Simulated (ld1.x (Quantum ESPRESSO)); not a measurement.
Transferability test, TM potential for silicon

```json
{"Element": "silicon", "Generator": "ld1.x (Quantum ESPRESSO) 7.5", "Type": "norm-conserving Troullier–Martins (Kleinman–Bylander form)", "Functional": "PBE", "Relativity": "fully relativistic", "Frozen core": "[He]", "Valence charge": "12", "Reference configuration": "2s2 2p6 3s2 3p1.5 (charge +0.5)", "Partial waves": "2s (bound): rc 0.75 bohr; 2p (bound): rc 0.90 bohr; 3d channel at 0.4 Ry: rc 0.80 bohr", "Local potential": "all-electron potential smoothed inside 0.90 bohr (lloc = -1)", "Core correction": "Bessel-smoothed model core inside 0.70 bohr"}
```

Open shells are filled in proportion to 2j + 1 (rel_dist='average').

Occupied shells without a wave of their own: 3p, 3s. They enter only through the test configuration that unscreens the potential, and ld1.x also counts them in the model core charge.

Energies are relative to the spin-unpolarised reference configuration 2s2 2p6 3s2 3p1.5; without spin polarisation the order of configurations can differ from experiment. The frozen-core shift is the all-electron ΔE with the core orbitals held at their reference shape minus the fully relaxed ΔE.

ld1.x takes every shell without a wave as core, so the model core holds the 3p, 3s electrons as well and exchange and correlation see them twice. This cancels in the reference configuration, but the file is broken for other ones, and its errors say nothing about a proper core correction.

```csv
valence configuration,charge,ΔE all-electron (eV),error AE − PS (meV),frozen-core shift (meV)
2s2 2p6 3s2 3p2,0,-2.922,-99,0.0
2s2 2p6 3s2 3p1,+1,4.819,+46,0.0
2s2 2p6 3s2 3p0,+2,20.811,-93,0.0
2s2 2p6 3s0 3p4,0,10.857,-5874,0.0
2s1 2p6 3s2 3p2,+1,150.120,+323,+1.5
2s2 2p6 3s1 3p0,+3,54.783,-4404,0.0
2s2 2p6 3s2 3p2.3,-0.3,-3.852,-173,0.0
```

Levels in the configuration 2s1 2p6 3s2 3p2:

| level | all-electron (eV) | pseudo (eV) |
| --- | --- | --- |
| 2s j=1/2 | -167.162 | -166.223 |
| 2p j=1/2 | -124.457 | -123.084 |
| 2p j=3/2 | -123.765 | -122.400 |
| 3s j=1/2 | -22.273 | -26.448 |
| 3p j=1/2 | -14.059 | -13.615 |
| 3p j=3/2 | -14.004 | -13.570 |

These tests converged, but a pseudo level misses the all-electron one widely, so the file describes the atom poorly there or has found another state: 2s2 2p6 3s2 3p2: 3s by 2.2 eV; 2s2 2p6 3s2 3p1: 3s by 2.6 eV; 2s2 2p6 3s2 3p0: 3s by 3.3 eV; 2s2 2p6 3s0 3p4: empty 3s by 3.5 eV; 2s1 2p6 3s2 3p2: 3s by 4.2 eV (a node warning on the way); 2s2 2p6 3s1 3p0: 3s by 5.4 eV; 2s2 2p6 3s2 3p2.3: 3s by 2.1 eV.

The potential misses its own reference levels by up to 2.4 eV, so it is not fit for use.

Time and hardware: the calculation behind this took 4.5 s of wall time on one thread (processor not recorded).
